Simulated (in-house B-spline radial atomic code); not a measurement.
Radial electron density of Po⁻, [Xe] 4f14 5d10 6s2 6p5. Method: scalar-relativistic (X2C) CAM-B3LYP, spin-polarised, spherical fractional occupations, exact exchange averaged over the configuration, Fermi nucleus of rms radius 5.5628 fm. Calculated with a radial B-spline atomic code at the basis-set limit.

One-electron X2C: radii and densities carry no picture-change correction, so inner-shell <1/r> comes out high (for 1s by about 2 % at Z = 33, 5 % at 54, 10 % at 75, 30 % at 118) and <r> low.

Columns: r (bohr), 4πr²n(r) (electrons per bohr), bar.

```
0.000238    3.778 #
0.000299     5.12 #
0.000376    6.905 ##
0.000473    9.267 ###
0.000594    12.34 ###
0.000747    16.37 ####
0.000938    21.54 ######
 0.00118    28.17 ########
 0.00148    36.35 ##########
 0.00186    46.43 #############
 0.00234    58.45 ################
 0.00294    72.06 ####################
  0.0037    86.79 ########################
 0.00465    101.2 ############################
 0.00584    113.7 ###############################
 0.00734    121.9 #################################
 0.00923    124.1 ##################################
  0.0116    119.6 #################################
  0.0146    110.9 ##############################
  0.0183    104.2 #############################
   0.023    106.8 #############################
  0.0289    122.7 ##################################
  0.0364    146.2 ########################################
  0.0457    160.2 ############################################
  0.0574    152.4 ##########################################
  0.0722    131.6 ####################################
  0.0907      126 ###################################
   0.114    143.3 #######################################
   0.143    149.1 #########################################
    0.18    118.2 ################################
   0.226    87.98 ########################
   0.284    94.26 ##########################
   0.358      102 ############################
   0.449    76.09 #####################
   0.565    43.36 ############
    0.71    30.41 ########
   0.892    25.73 #######
    1.12    17.82 #####
    1.41    10.01 ###
    1.77    5.802 ##
    2.23    3.786 #
     2.8    2.436 #
    3.52    1.352 
    4.42   0.6282 
    5.55   0.2401 
    6.98  0.07229 
    8.77  0.01651 
      11 0.002747
```

On this grid the curve has 4 maxima, near 0.00923, 0.0457, 0.143, 0.358 bohr.

The 6p up radial function P(r) = rR(r), positive near the nucleus:

```tsv
r (bohr)	P
0.000594	0.000646
0.000938	0.001222
0.00148	0.002355
0.00234	0.004614
0.0037	0.009075
0.00584	0.01759
0.00923	0.03293
0.0146	0.05713
0.023	0.08513
0.0364	0.09356
0.0574	0.03753
0.0907	-0.08517
0.143	-0.115
0.226	0.08987
0.358	0.1558
0.565	-0.1864
0.892	-0.2199
1.41	0.3059
2.23	0.6321
3.52	0.4825
5.55	0.2106
8.77	0.05259
```

Run time: the run behind this took 5.9 s of wall time on one thread (processor not recorded).
